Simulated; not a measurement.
C₉H₁₄OTi⁺, that is Ti(OPh)Me3 with one electron fewer. The state is a doublet with charge 1. Geometry r2SCAN-D4/def2-SVP, that of the neutral singlet; atoms count from 1.

```xyz
25

Ti    0.6736   -0.4295    1.5738
O    -0.0330    0.0215   -0.0005
C    -0.5405    0.3457   -1.2010
C    -1.8726    0.7790   -1.3035
C    -2.3937    1.1140   -2.5546
C    -1.6010    1.0213   -3.7042
C    -0.2747    0.5882   -3.5944
C     0.2610    0.2496   -2.3507
H    -2.4777    0.8454   -0.3952
H    -3.4319    1.4516   -2.6311
H    -2.0150    1.2851   -4.6813
H     0.3526    0.5125   -4.4879
H     1.2948   -0.0908   -2.2471
C    -0.7049   -0.1825    3.0915
H    -0.1713   -0.3423    4.0486
H    -1.5137   -0.9303    3.0065
H    -1.1488    0.8284    3.0947
C     2.3197    0.7473    1.9780
H     2.8612    0.3047    2.8351
H     1.9911    1.7669    2.2512
H     3.0037    0.8123    1.1139
C     1.2696   -2.4043    1.5371
H     2.0903   -2.5480    0.8108
H     0.4294   -3.0678    1.2636
H     1.6317   -2.6779    2.5465
```

Estimate the Mulliken populations from the PBE0/def2-TZVP orbitals of the program.


```csv
atom,charge (e),spin (α − β),d electrons
Ti1,1.13,-0.02,2.13
O2,-0.53,0.20,–
C3,0.42,0.20,–
C4,-0.18,0.14,–
C5,-0.08,-0.07,–
C6,-0.02,0.37,–
C7,-0.08,-0.07,–
C8,-0.19,0.14,–
H9,0.19,-0.01,–
H10,0.18,0.00,–
H11,0.19,-0.02,–
H12,0.18,0.00,–
H13,0.19,-0.01,–
C14,-0.66,0.00,–
H15,0.18,0.00,–
H16,0.17,0.00,–
H17,0.16,0.00,–
C18,-0.65,0.06,–
H19,0.18,0.00,–
H20,0.18,0.00,–
H21,0.17,0.00,–
C22,-0.65,0.07,–
H23,0.17,0.00,–
H24,0.17,0.00,–
H25,0.18,0.00,–
```
Mulliken values depend strongly on the basis.

Where does the spin sit?

Summed by element: Ti -0.02, O 0.20, C 0.85, H -0.03, of 1 unpaired in all. Largest on single atoms: C6 0.37, C3 0.20, O2 0.20.

And the Mayer bond orders between heavy atoms (over 0.3)?

Ti1–O2 0.68 (1.78 Å); Ti1–C14 1.03 (2.07 Å); Ti1–C18 0.98 (2.06 Å); Ti1–C22 0.97 (2.06 Å); O2–C3 1.07 (1.34 Å); C3–C4 1.28 (1.40 Å); C3–C8 1.28 (1.40 Å); C4–C5 1.52 (1.40 Å); C5–C6 1.31 (1.40 Å); C6–C7 1.31 (1.40 Å); C7–C8 1.53 (1.40 Å).
